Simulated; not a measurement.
A set of 12 reactions (redistribution), with CCSD(T)/CBS values in kJ/mol:

```tsv
reaction	ΔE
`C[BH][GeH2][SiH3]` + `CCOB(Cl)Cl` → `[SiH3][GeH2][B](Cl)Cl` + `CBOCC`	-17.6
`O[Si](O)(O)O` + `[F][Y]([Cl])[Cl]` → `O[Si](O)(O)Cl` + `[OH][Y]([F])[Cl]`	62.5
`PO[AsH2]` + `C[SiH2][GeH2][CH3]` → `[CH3][GeH2][SiH2]P` + `CO[AsH2]`	44.7
`B/C=C/[Se][SiH3]` + `NC[SiH3]` → `NC[Se][SiH3]` + `B/C=C/[SiH3]`	-2.2
`[NH2][Al]([OH])[F]` + `[NH2][Sn]([F])([F])[SeH]` → `[NH2][Al]([NH2])[OH]` + `[F][Sn]([F])([F])[SeH]`	65.6
`BCC(O)[SiH3]` + `CCN[SiH2]Cl` → `[SiH3]CN[SiH2]Cl` + `BCC(C)O`	-15.1
`C[SiH](Cl)Cl` + `[SiH3]C[CH2][GeH3]` → `Cl[SiH](Cl)C[CH2][GeH3]` + `C[SiH3]`	1.5
`BCB(C)F` + `BCCl` → `CB(F)CCl` + `BCB`	1.6
`BS[SiH](C)Cl` + `CB/C=C/Br` → `C[SiH](Cl)Br` + `BS/C=C/BC`	-63.5
`F[SiH]([SiH3])Cl` + `C[SiH]1CO1` → `F[SiH2][SiH3]` + `C[Si]1(Cl)CO1`	-1.6
`CB(F)C=O` + `[CH3][Ga]([OH])[OH]` → `CB(C)C=O` + `[OH][Ga]([OH])[F]`	55.4
`O[B](Cl)[GaH2]` + `BO` → `[BH2][GaH2]` + `OB(O)Cl`	22.3
```

Gas-phase electronic energies from the program, PBE0-D4/def2-TZVP geometries. CCSD(T)/CBS adds triple-zeta CCSD(T) − MP2 to the extrapolated MP2 energy (def2 sets, frozen cores). This one scheme is used for every species. Double bonds are as drawn, so ΔE can hold a change between cis and trans. DFT in def2-TZVPP. Elements past krypton have def2 core potentials. For As, Br, Ga, Ge, Se, Sn, Y outer-core shells are correlated without core-valence functions, which leaves a few kJ/mol of doubt a bond. Scalar relativity is left out up to krypton. Each species was taken in one conformer, which may not be the lowest.

(1) Give the mean, mean absolute and largest difference (level minus CCSD(T)/CBS, kJ/mol) for: PBE-D4, r2SCAN-D4, PBE0-D4, ωB97X-V, ωB97M-V, B2PLYP, PBE, HF/def2-TZVPP, MP2/def2-TZVPP, SCS-MP2/def2-TZVPP, HF/def2-QZVPP, MP2/def2-QZVPP, HF/CBS(def2), CCSD/CBS(def2). (Best estimate.)

The largest T1 diagnostic in the set is 0.014, for `[OH][Ga]([OH])[F]` (customary mark 0.02).

CCSD(T)/CBS is a level of theory with its own doubt, and the functionals carry their triple-zeta basis error, so these figures describe this set and don't rank the functionals.

Results:

(1) Computed: 
```tsv
level	mean	mean absolute	largest
PBE-D4	-1.4	5.7	-14.5
r2SCAN-D4	-1.1	3.6	-10.1
PBE0-D4	-1.3	3.0	-11.4
ωB97X-V	-1.3	2.3	-7.9
ωB97M-V	-0.4	1.5	-3.7
B2PLYP	0.1	1.9	-6.1
PBE	-1.0	5.7	-13.0
HF/def2-TZVPP	-0.1	7.6	21.3
MP2/def2-TZVPP	0.1	3.0	-8.2
SCS-MP2/def2-TZVPP	0.1	2.4	-8.7
HF/def2-QZVPP	-0.2	8.3	21.3
MP2/def2-QZVPP	0.1	2.4	-6.1
HF/CBS(def2)	-0.2	8.4	21.3
CCSD/CBS(def2)	0.1	1.4	-3.9
```

Wall-clock times of runs on species here (4 to 14 atoms): PBE-D4/def2-TZVPP single point (48 runs), 0.75 to 17 s each on 2 to 4 threads, plus one NVIDIA H100 GPU for 4 of the runs; B97M-V/def2-TZVPP single point (34 runs), 2.5 to 86 s each on 2 to 4 threads, plus one NVIDIA H100 GPU for one of the runs; PBE0-D4/def2-TZVP relaxation (48 runs), 2.9 s to 3.5 min each on 2 to 4 threads, plus one NVIDIA H100 GPU for 5 of the runs; PBE0-D4/def2-TZVP vibrational analysis (33 runs), 13 s to 5 min each on 2 to 4 threads, plus one NVIDIA H100 GPU for one of the runs. They ran on various AMD EPYC, Arm Neoverse and Intel Xeon processors (where recorded). Some hosts and some GPUs were shared, and the program was a development build.
